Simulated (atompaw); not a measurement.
# PBE PAW (atompaw) dataset for S (Z = 16), scalar-relativistic all-electron reference.

The input file (atompaw 4.2.0.5):

```
S 16
GGA-PBE scalarrelativistic loggrid 1500 logderivrange -3 5 201
3 3 0 0 0 0
3 1 4
0 0 0
c
c
v
c
v
1
1.10 1.05 0.95 0.65
y
-0.85
n
y
-0.15
n
bloechl besselshape
bessel
PWSCFOUT
UPFDX 0.0125d0 UPFXMIN -7.d0 UPFZMESH 16.d0
END
```

Command:

```bash
atompaw < S.input > S.log
```

The program printed (summary file):

```
[... start of the log left out ...]
 Completed calculations for S (SC)

 Exchange-correlation type: GGA, Perdew-Burke-Ernzerhof

 Radial integration grid is logarithmic
 r0 =   4.9965115E-04 h =   7.9944185E-03   n =      1500 rmax =   8.0000000E+01

 Scalar relativistic calculation

 SCatom converged in   2 iterations
   nz     =  16.00
   delta  =       7.470241254271E-17

 Valence Electron Orbital energies:
  n  l      occupancy      energy
   3  0      2.0000000E+00 -1.2683271E+00
   3  1      4.0000000E+00 -5.1513328E-01

 Total energy
   Total                    :     -798.09183645725636
   Valence                  :      -65.99045122913230

 PAW parameters:
       lmax =            1
         rc =    1.1013878112834656
        irc =          964
   rc_shape =    1.0497816913705691
    rc_vloc =   0.95370706442274178
    rc_core =   0.64961468211823681

iter nodes cp cpmin cpmax 999 1 1.6333104E+01 1.6046280E+01 1.0000000E+02
iter nodes del 999 1 -1.4522293308659251
bsolv iter cp 1000 16.899318826279778
iter nodes cp cpmin cpmax 1000 1 1.6899319E+01 1.6046280E+01 1.0000000E+02
iter nodes del 1000 1 -0.88302657133383222
terminating projector 1000
```

The run stopped because the iteration for the Blöchl projector did not settle.

The run took about 0.72 s on one core of a shared server CPU.
